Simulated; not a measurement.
Computed with an electronic-structure code on PBE0-D4/def2-TZVP structures; ΔE is electronic, products minus reactants. CBS: MP2 limit from def2 TZ/QZ plus the TZ coupled-cluster correction, frozen cores. DFT in def2-TZVPP. For Ge outer-core shells are correlated without core-valence functions, which leaves a few kJ/mol of doubt a bond. Scalar relativity is left out up to krypton. One conformer a species, not always the lowest.

Consider the redistribution: `C[SiH](Cl)Cl` + `Cl[SiH2][NH][GeH2][Cl]` → `[Cl][GeH2][NH][SiH](Cl)Cl` + `C[SiH2]Cl`.

`C[SiH](Cl)Cl`:

```xyz
8

C     0.312   -0.492    0.852
Si   -0.214    0.282   -0.740
Cl    0.882    1.978   -1.085
Cl   -2.198    0.787   -0.646
H    -0.274   -1.395    1.042
H     1.370   -0.761    0.807
H     0.162    0.202    1.681
H    -0.040   -0.601   -1.912
```

`Cl[SiH2][NH][GeH2][Cl]`:

```xyz
10

Cl   -0.176    2.332   -1.985
Si   -0.240    1.552   -0.076
N    -0.663   -0.101   -0.053
Ge    0.477   -1.519    0.065
Cl    0.508   -2.248    2.098
H    -1.242    2.359    0.654
H     1.123    1.678    0.482
H    -1.641   -0.342   -0.134
H     1.888   -1.029   -0.261
H    -0.035   -2.680   -0.791
```

`[Cl][GeH2][NH][SiH](Cl)Cl`:

Cartesian coordinates in Å:
```
Cl -2.484 -1.006 -1.199
Ge -1.271 -0.846 0.579
N -0.100 0.549 0.398
Si 1.285 0.693 -0.577
Cl 2.843 1.450 0.513
Cl 1.753 -1.174 -1.254
H -0.522 -2.166 0.724
H -2.212 -0.490 1.733
H -0.427 1.406 0.824
H 1.134 1.583 -1.741
```

`C[SiH2]Cl`:

```xyz
8

C     0.462   -0.075    0.896
Si   -0.310   -0.046   -0.793
Cl   -1.694    1.480   -0.895
H     1.196   -0.884    0.957
H    -0.295   -0.238    1.665
H     0.971    0.868    1.105
H    -1.029   -1.310   -1.085
H     0.700    0.205   -1.850
```

```json
{"level": "r2SCAN", "ΔE (eV)": "0.03"}
{"level": "MP2/def2-QZVPP", "ΔE (eV)": "0.02"}
```

**Question.** What does CCSD(T)/CBS give? (An estimate is asked.)

**Answer.** The calculation gave: +0.02 eV. The listed levels differ from it by 0.01, 0.00 eV.

Largest T1 diagnostic among the species: 0.010.

The D4 term adds −0.05 eV with B3LYP and −0.03 eV with PBE0; it sums over pairs of atoms, weighted by their polarisabilities, and B3LYP, whose exchange is more repulsive, gets the larger term. In def2-TZVPP, CCSD(T) changes the Hartree–Fock value by −0.03 eV (the triples alone add −0.00 eV) and MP2 changes it by −0.04 eV.

B3LYP here is the variant with VWN-RPA as its local correlation; programs differ in this.

CCSD(T)/CBS has its own doubt, a few kJ/mol and more with outer-core shells, so smaller differences from it don't rank the levels.

Wall times of runs on species here (8 to 10 atoms): PBE0-D4/def2-TZVPP single point (4 runs), 2.5 to 6.5 s each on 2 threads, plus one NVIDIA H100 GPU for 2 of the runs; MP2/def2-QZVPP single point (4 runs), 4.3 to 19 s each on 2 threads, plus one NVIDIA H100 GPU for 2 of the runs; PBE0-D4/def2-TZVP relaxation (4 runs), 17 to 66 s each on 2 threads, plus one NVIDIA H100 GPU for 2 of the runs; CCSD(T)/def2-TZVPP single point (4 runs), 6.5 to 69 s each on 2 threads, plus one NVIDIA H100 GPU for 2 of the runs; PBE0-D4/def2-TZVP vibrational analysis (2 runs), 74 s to 1.9 min each on 2 threads. The processor was AMD EPYC 7R13 (where recorded). Some hosts and some GPUs were shared with other jobs. The program was a development build.
